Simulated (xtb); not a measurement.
C6H17N2Si (SMILES CC[N][SiH2]N(CC)CC), doublet, geometry from GFN2-xTB; GFN1-xTB (xtb).

Input for xtb:
```
$ xtb mol.xyz --gfn 1 --uhf 1 --opt --json

# file mol.xyz
26

C      3.79551833     1.05668559     0.47671549
C      2.97078760    -0.15137827     0.03574709
N      1.59815155     0.08325069     0.19528525
Si     0.33858793    -0.98820113    -0.10010172
N     -1.03089899    -0.03766488     0.39780868
C     -2.23672667    -0.68323723     0.80686329
C     -2.97449729    -1.39850284    -0.32855845
C     -1.06691147     1.36784790     0.14421686
C     -1.57214300     1.73780857    -1.25374648
H      4.85758375     0.85595104     0.35928471
H      3.58908112     1.28351768     1.51917645
H      3.53001657     1.92402829    -0.12204740
H      3.20503351    -0.39927559    -1.01337782
H      3.27684778    -1.03620774     0.61759152
H      0.27454706    -2.20184359     0.73253205
H      0.21461642    -1.45078354    -1.50171092
H     -1.97754326    -1.43307055     1.56276927
H     -2.90527168     0.05210016     1.26829047
H     -2.33533697    -2.16355096    -0.75877365
H     -3.25064475    -0.69851899    -1.11207984
H     -3.87740016    -1.86688826     0.05656805
H     -0.03807611     1.72244931     0.24362520
H     -1.69538410     1.85896820     0.89747116
H     -2.62256715     1.48074746    -1.36984618
H     -1.45966307     2.80726034    -1.41390673
H     -0.99300288     1.20548992    -2.00322696
```

What the program printed (banner, timings and long lists left out):

```
   ID    Z sym.   atoms
    1    6 C      1, 2, 6-9
    2    7 N      3, 5
    3   14 Si     4
    4    1 H      10-26

           -------------------------------------------------
          |                Calculation Setup                |
           -------------------------------------------------

           -------------------------------------------------
          |                 G F N 1 - x T B                 |
           -------------------------------------------------

          ...................................................
          :                      SETUP                      :
          :.................................................:
          :  # basis functions                  76          :
          :  # atomic orbitals                  75          :
          :  # shells                           53          :
          :  # electrons                        55          :
          :  # halogen bonds                     0          :
          :  max. iterations                   250          :
          :  Hamiltonian                  GFN1-xTB          :
          :  restarted?                      false          :
          :  GBSA solvation                  false          :
          :  PC potential                    false          :
          :  electronic temp.          300.0000000     K    :
          :  accuracy                    1.0000000          :
          :  -> integral cutoff          0.2500000E+02      :
          :  -> integral neglect         0.1000000E-07      :
          :  -> SCF convergence          0.1000000E-05 Eh   :
          :  -> wf. convergence          0.2000000E-04 e    :
          :  Broyden damping             0.4000000          :
          :  net charge                          0          :
          :  unpaired electrons                  1          :
          ...................................................

 iter      E             dE          RMSdq      gap      omega  full diag
   1    -30.3616305 -0.303616E+02  0.752E+00    5.12       0.0  T
   2    -30.4196049 -0.579744E-01  0.468E+00    5.49       1.0  T
   3    -30.1886188  0.230986E+00  0.284E+00    4.47       1.0  T
   4    -30.4428707 -0.254252E+00  0.609E-01    5.55       1.0  T
   5    -30.4495431 -0.667238E-02  0.352E-01    5.89       1.0  T
   6    -30.4511541 -0.161100E-02  0.300E-01    5.78       1.0  T
   7    -30.4547489 -0.359477E-02  0.634E-02    5.81       1.0  T
   8    -30.4549320 -0.183117E-03  0.178E-02    5.82       1.1  T
   9    -30.4549318  0.231358E-06  0.154E-02    5.82       1.3  T
  10    -30.4549415 -0.974562E-05  0.590E-03    5.82       3.3  T
  11    -30.4549429 -0.140146E-05  0.278E-04    5.82      70.5  T
  12    -30.4549429 -0.236901E-08  0.189E-04    5.82     103.8  T
  13    -30.4549429 -0.136261E-08  0.698E-05    5.82     281.0  T

   *** convergence criteria satisfied after 13 iterations ***

         :::::::::::::::::::::::::::::::::::::::::::::::::::::
         ::                     SUMMARY                     ::
         :::::::::::::::::::::::::::::::::::::::::::::::::::::
         :: total energy             -30.092935802092 Eh    ::
         :: gradient norm              0.047931106302 Eh/a0 ::
         :: HOMO-LUMO gap              5.818036628978 eV    ::
         ::.................................................::
         :: SCC energy               -30.454942903206 Eh    ::
         :: -> electrostatic           0.030833094085 Eh    ::
         :: repulsion energy           0.373948802089 Eh    ::
         :: dispersion energy         -0.011941700975 Eh    ::
         :: halogen bond corr.         0.000000000000 Eh    ::
         :: add. restraining           0.000000000000 Eh    ::
         :: total charge               0.000000000427 e     ::
         :::::::::::::::::::::::::::::::::::::::::::::::::::::

      -----------------------------------------------------------
     |                   =====================                   |
     |                        A N C O P T                        |
     |                   =====================                   |
     |               Approximate Normal Coordinate               |
     |                Rational Function Optimizer                |
      -----------------------------------------------------------
      -----------------------------------------------------------
     |                   =====================                   |
     |                        A N C O P T                        |
     |                   =====================                   |
     |               Approximate Normal Coordinate               |
     |                Rational Function Optimizer                |
      -----------------------------------------------------------

          ...................................................
          :                      SETUP                      :
          :.................................................:
          :   optimization level            normal          :
          :   max. optcycles                   200          :
          :   ANC micro-cycles                  20          :
          :   degrees of freedom                72          :
          :.................................................:
          :   RF solver                   davidson          :
          :   write xtbopt.log                true          :
          :   linear?                        false          :
          :   energy convergence         0.5000000E-05 Eh   :
          :   grad. convergence          0.1000000E-02 Eh/α :
          :   maxmium RF displ.          1.0000000          :
          :   Hlow (freq-cutoff)         0.1000000E-01      :
          :   Hmax (freq-cutoff)         5.0000000          :
          :   S6 in model hess.         20.0000000          :
          ...................................................

generating ANC from exact Hessian ...
Using Lindh-Hessian (1995)
[...]
 * total energy  :   -30.1094922 Eh     change       -0.3310478E-04 Eh
 * total energy  :   -30.1095135 Eh     change       -0.2127385E-04 Eh
 * total energy  :   -30.1095482 Eh     change       -0.3477496E-04 Eh
 * total energy  :   -30.1095660 Eh     change       -0.1780730E-04 Eh
 * total energy  :   -30.1095816 Eh     change       -0.1555663E-04 Eh
 * total energy  :   -30.1095973 Eh     change       -0.1566884E-04 Eh
 * total energy  :   -30.1096073 Eh     change       -0.9991202E-05 Eh
 * total energy  :   -30.1096146 Eh     change       -0.7293301E-05 Eh
 * total energy  :   -30.1096224 Eh     change       -0.7800737E-05 Eh
 * total energy  :   -30.1096302 Eh     change       -0.7840256E-05 Eh
 * total energy  :   -30.1096364 Eh     change       -0.6240398E-05 Eh
 * total energy  :   -30.1096413 Eh     change       -0.4821673E-05 Eh
   *** GEOMETRY OPTIMIZATION CONVERGED AFTER 34 ITERATIONS ***
         :: total energy             -30.109641255315 Eh    ::
[...]
        17        2.0000           -0.5041692             -13.7191
        18        2.0000           -0.5004893             -13.6190
        19        2.0000           -0.4939279             -13.4405
        20        2.0000           -0.4882328             -13.2855
        21        2.0000           -0.4865043             -13.2385
        22        2.0000           -0.4734408             -12.8830
        23        2.0000           -0.4679638             -12.7339
        24        2.0000           -0.4505531             -12.2602
        25        2.0000           -0.4467675             -12.1572
        26        2.0000           -0.3926793             -10.6853
        27        1.9939           -0.3806302             -10.3575
        28        1.0061           -0.3709549             -10.0942 (HOMO)
        29                         -0.1496553              -4.0723 (LUMO)
        30                         -0.1360215              -3.7013
        31                         -0.1239811              -3.3737
        32                         -0.1171387              -3.1875
        33                         -0.1157959              -3.1510
        34                         -0.1094547              -2.9784
        35                         -0.1029544              -2.8015
        36                         -0.0990976              -2.6966
        37                         -0.0782812              -2.1301
        38                         -0.0747723              -2.0347
        39                         -0.0671252              -1.8266
       ...                                ...                  ...
        75                          1.7000470              46.2606
      -------------------------------------------------------------
                  HL-Gap            0.2212996 Eh            6.0219 eV
             Fermi-level           -0.3180488 Eh           -8.6545 eV

  Mulliken/CM5 charges         n(s)   n(p)   n(d)
     1C    -0.09901 -0.24419   1.014  3.085  0.000
     2C     0.12216  0.08309   0.993  2.884  0.000
     3N    -0.35443 -0.51327   1.499  3.856  0.000
     4Si    0.30601  0.19150   1.084  1.720  0.890
     5N    -0.31494 -0.53685   1.481  3.834  0.000
     6C     0.09398  0.04474   1.007  2.899  0.000
     7C    -0.09244 -0.23806   1.014  3.079  0.000
     8C     0.09871  0.05109   1.008  2.893  0.000
     9C    -0.09734 -0.24408   1.013  3.084  0.000
    10H     0.02272  0.07431   0.977  0.000  0.000
    11H     0.03410  0.08836   0.966  0.000  0.000
    12H     0.02989  0.08399   0.970  0.000  0.000
    13H     0.02891  0.09261   0.971  0.000  0.000
    14H     0.03758  0.10207   0.962  0.000  0.000
    15H    -0.05332  0.04486   1.053  0.000  0.000
    16H    -0.04527  0.05211   1.045  0.000  0.000
    17H     0.02631  0.09127   0.974  0.000  0.000
    18H     0.01843  0.08346   0.982  0.000  0.000
    19H     0.03692  0.09210   0.963  0.000  0.000
    20H     0.03120  0.08586   0.969  0.000  0.000
    21H     0.02623  0.07787   0.974  0.000  0.000
    22H     0.03133  0.10031   0.969  0.000  0.000
    23H     0.01934  0.08335   0.981  0.000  0.000
    24H     0.02904  0.08330   0.971  0.000  0.000
    25H     0.02789  0.07959   0.972  0.000  0.000
    26H     0.03602  0.09060   0.964  0.000  0.000

Wiberg/Mayer (AO) data.
largest (>0.10) Wiberg bond orders for each atom

 ---------------------------------------------------------------------------
     #   Z sym  total        # sym  WBO       # sym  WBO       # sym  WBO
 ---------------------------------------------------------------------------
     1   6 C    3.996 --     2 C    1.003    10 H    0.988    11 H    0.987
                            12 H    0.984
     2   6 C    3.977 --     3 N    1.026     1 C    1.003    13 H    0.952
                            14 H    0.941
     3   7 N    3.045 --     4 Si   1.649     2 C    1.026     5 N    0.157
     4  14 Si   4.756 --     3 N    1.649     5 N    1.121    15 H    0.914
                            16 H    0.890
     5   7 N    3.324 --     4 Si   1.121     8 C    0.965     6 C    0.961
                             3 N    0.157
     6   6 C    3.975 --     7 C    1.006    18 H    0.979    17 H    0.976
                             5 N    0.961
     7   6 C    3.995 --     6 C    1.006    21 H    0.986    20 H    0.985
                            19 H    0.981
     8   6 C    3.975 --     9 C    1.004    23 H    0.972    22 H    0.967
                             5 N    0.965
     9   6 C    3.995 --     8 C    1.004    25 H    0.986    26 H    0.986
                            24 H    0.985
    10   1 H    1.005 --     1 C    0.988
    11   1 H    1.007 --     1 C    0.987
    12   1 H    1.009 --     1 C    0.984
    13   1 H    1.008 --     2 C    0.952
    14   1 H    1.007 --     2 C    0.941
    15   1 H    0.990 --     4 Si   0.914
    16   1 H    0.990 --     4 Si   0.890
    17   1 H    1.009 --     6 C    0.976
    18   1 H    1.007 --     6 C    0.979
    19   1 H    1.007 --     7 C    0.981
    20   1 H    1.008 --     7 C    0.985
    21   1 H    1.004 --     7 C    0.986
    22   1 H    1.016 --     8 C    0.967
    23   1 H    1.008 --     8 C    0.972
    24   1 H    1.006 --     9 C    0.985
    25   1 H    1.005 --     9 C    0.986
    26   1 H    1.007 --     9 C    0.986
 ---------------------------------------------------------------------------

Topologies differ in total number of bonds
Writing topology from bond orders to xtbtopo.mol

 dipole moment from electron density (au)
     X       Y       Z
  -0.5792   0.7693   0.2215  total (Debye):    2.511

optimized geometry written to: xtbopt.xyz

           -------------------------------------------------
          | TOTAL ENERGY              -30.109641255315 Eh   |
          | GRADIENT NORM               0.000518656968 Eh/α |
          | HOMO-LUMO GAP               6.021867286480 eV   |
           -------------------------------------------------
```
